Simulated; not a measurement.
Start from `O=CO[SiH2][SiH2]O` and change one atom or group to get `N[SiH2]OC=O`.

PBE0-D4/def2-TZVP geometries, multiplicity 1. Each molecule was computed in one conformer, which needn't be the lowest.

| property | `O=CO[SiH2][SiH2]O` |
| --- | --- |
| HOMO energy (PBE0/def2-TZVPP) / eV | -7.95 |
| HOMO–LUMO gap (B3LYP/def2-TZVPP) / eV | 6.75 |
| HOMO energy (PBE/def2-TZVPP) / eV | -6.69 |
| HOMO–LUMO gap (PBE0/def2-TZVPP) / eV | 7.23 |
| HOMO–LUMO gap (PBE/def2-TZVPP) / eV | 4.83 |
| HOMO–LUMO gap (ωB97M-V/def2-TZVPP) / eV | 11.29 |

Problem. What does the change do to each property? (Estimate.)

Solution. The calculation gave: 
```json
{"property": "HOMO energy (PBE0/def2-TZVPP) / eV", "`N[SiH2]OC=O`": "-7.94", "shift": "0.01"}
{"property": "HOMO–LUMO gap (B3LYP/def2-TZVPP) / eV", "`N[SiH2]OC=O`": "7.32", "shift": "0.57"}
{"property": "HOMO energy (PBE/def2-TZVPP) / eV", "`N[SiH2]OC=O`": "-6.39", "shift": "0.30"}
{"property": "HOMO–LUMO gap (PBE0/def2-TZVPP) / eV", "`N[SiH2]OC=O`": "7.88", "shift": "0.65"}
{"property": "HOMO–LUMO gap (PBE/def2-TZVPP) / eV", "`N[SiH2]OC=O`": "5.16", "shift": "0.33"}
{"property": "HOMO–LUMO gap (ωB97M-V/def2-TZVPP) / eV", "`N[SiH2]OC=O`": "12.32", "shift": "1.03"}
```

B3LYP here is the variant with VWN-RPA as its local correlation; programs differ in this.

Positive LUMOs are unbound, so they and the gaps depend on the basis.

Wall times of runs on species here (10 to 12 atoms): PBE0-D4/def2-TZVPP single point (2 runs), 1.4 to 2.1 s each on 2 to 4 threads, plus one NVIDIA H100 GPU for one of the runs; PBE0-D4/def2-TZVP relaxation (2 runs), 14 to 20 s each on 2 to 4 threads, plus one NVIDIA H100 GPU for one of the runs. They ran on AMD EPYC 7R13 or Intel Xeon 6975P-C. The hosts and some GPUs were shared with other jobs. The program was a development build.
